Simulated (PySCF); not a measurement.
Cartesian coordinates in Å; atom numbers follow the order of the lines, from 1:
```xyz
20

C     2.3055   -1.4818    0.4030
C     1.8359   -0.0338    0.3546
O     0.9977    0.1609   -0.7521
Si   -0.4297    0.9220   -0.8701
N    -0.2421    2.5918   -0.4534
C    -1.7640    0.2733    0.3261
C    -2.0990   -1.1964    0.0958
H     2.7784   -1.7482   -0.5387
H     1.4575   -2.1437    0.5616
H     3.0181   -1.6170    1.2126
H     2.6976    0.6375    0.2499
H     1.3171    0.2225    1.2838
H    -0.7015    0.5910   -2.2681
H    -1.0553    3.1848   -0.4337
H     0.5291    3.0924   -0.8666
H    -1.4267    0.4000    1.3575
H    -2.6785    0.8596    0.2312
H    -1.2030   -1.8090    0.1656
H    -2.8173   -1.5558    0.8322
H    -2.5252   -1.3394   -0.8944
```

Geometry: GFN2-xTB; GIAO absolute shieldings from PySCF, gas phase, non-relativistic, averaged over equivalent atoms.

At PBE0/cc-pVDZ (167 basis functions, 37 s wall time on 1 thread of an Intel Xeon Platinum 8488C, shared host):
| atoms | σ (ppm) |
| --- | --- |
| C2 | 140.1 |
| C1 | 177.7 |
| C6 | 188.4 |
| C7 | 188.9 |
| O3 | 300.7 |
| Si4 | 432.0 |
| N5 | 253.1 |
| H13 | 26.76 |
| H12 | 27.59 |
| H11 | 27.72 |
| H8/H9/H10 | 30.55 |
| H18/H19/H20 | 30.73 |
| H16 | 30.77 |
| H17 | 31.41 |
| H14/H15 | 31.73 |

What do these become at PBE0/pcSseg-1?

Answers


```json
{"atoms": "C2", "σ at PBE0/pcSseg-1": "125.9", "change": "-14.2"}
{"atoms": "C1", "σ at PBE0/pcSseg-1": "165.4", "change": "-12.3"}
{"atoms": "C6", "σ at PBE0/pcSseg-1": "177.6", "change": "-10.8"}
{"atoms": "C7", "σ at PBE0/pcSseg-1": "177.9", "change": "-11.0"}
{"atoms": "O3", "σ at PBE0/pcSseg-1": "290.3", "change": "-10.4"}
{"atoms": "Si4", "σ at PBE0/pcSseg-1": "364.0", "change": "-68.0"}
{"atoms": "N5", "σ at PBE0/pcSseg-1": "241.2", "change": "-11.9"}
{"atoms": "H13", "σ at PBE0/pcSseg-1": "26.75", "change": "-0.01"}
{"atoms": "H12", "σ at PBE0/pcSseg-1": "27.68", "change": "+0.09"}
{"atoms": "H11", "σ at PBE0/pcSseg-1": "27.65", "change": "-0.07"}
{"atoms": "H8/H9/H10", "σ at PBE0/pcSseg-1": "30.42", "change": "-0.13"}
{"atoms": "H18/H19/H20", "σ at PBE0/pcSseg-1": "30.67", "change": "-0.06"}
{"atoms": "H16", "σ at PBE0/pcSseg-1": "30.76", "change": "-0.01"}
{"atoms": "H17", "σ at PBE0/pcSseg-1": "31.43", "change": "+0.02"}
{"atoms": "H14/H15", "σ at PBE0/pcSseg-1": "31.38", "change": "-0.35"}
```

The largest change is at Si4 (silicon bonded to C, N, O, H). Cost: 191 basis functions, 54 s wall time on 1 thread of an Intel Xeon Platinum 8488C, shared host. The order of the carbon signals is the same at both levels.
